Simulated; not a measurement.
Reactions of `CC(C)[CH2][Ge]([Cl])([Cl])[Cl]`.

Computed with an electronic-structure code on PBE0-D4/def2-TZVP structures; ΔE is electronic, products minus reactants. CBS: MP2 limit from def2 TZ/QZ plus the TZ coupled-cluster correction, frozen cores. This one scheme is used for every species. For Ge outer-core shells are correlated without core-valence functions, which leaves a few kJ/mol of doubt a bond. Scalar relativity is left out up to krypton. One conformer a species, not always the lowest.

**Question.** Order these by ΔE at CCSD(T)/CBS, lowest first. (An estimate is asked.)
A. `CC(C)[CH2][Ge]([Cl])([Cl])[Cl]` + HCl → `CC(C)CCl` + `[Cl][GeH]([Cl])[Cl]`
B. `CC(C)[CH2][Ge]([Cl])([Cl])[Cl]` + `COB(Cl)Cl` → `C[O][Ge]([Cl])([Cl])[Cl]` + `CC(C)CB(Cl)Cl`
C. `CC(C)[CH2][Ge]([Cl])([Cl])[Cl]` + H₂ → `[CH3][Ge]([Cl])([Cl])[Cl]` + `CCC`
D. `CC(C)[CH2][Ge]([Cl])([Cl])[Cl]` → `C[C](C)(C)[Ge]([Cl])([Cl])[Cl]`

**Answer.** C (-53.2 kJ/mol), D (-5.8 kJ/mol), A (+70.2 kJ/mol), B (+98.5 kJ/mol).

Largest T1 diagnostic: 0.012, for `COB(Cl)Cl`.

Wall times of runs on species here: PBE0-D4/def2-TZVP vibrational analysis (9 runs), 0.15 s to 5 min each. They ran on 2 to 4 threads of various AMD EPYC, Arm Neoverse and Intel Xeon processors (where recorded), plus one NVIDIA H100 GPU for one of the runs. Some shared hosts and GPUs; development build.
